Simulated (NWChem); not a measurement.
```csv
,SMILES,formula,geometry optimised at
A,[F][Sc]([F])[F],ScF3,B3LYP/6-31G* (spherical d)
B,[SiH3]/N=C\C#N,C2H4N2Si,PBE0/def2-SVP
C,C1=N[SiH2]N=C1,C2H4N2Si,PBE0/def2-SVP
D,N(=C/[SiH3])/C#N,C2H4N2Si,PBE0/def2-SVP
```

Rank by dipole moment, lowest first, as NWChem gives it at Hartree-Fock/def2-TZVP. Flexible species stand in one conformer each, which need not be the lowest.

A (0.00 D), C (1.51 D), B (2.04 D), D (5.23 D)
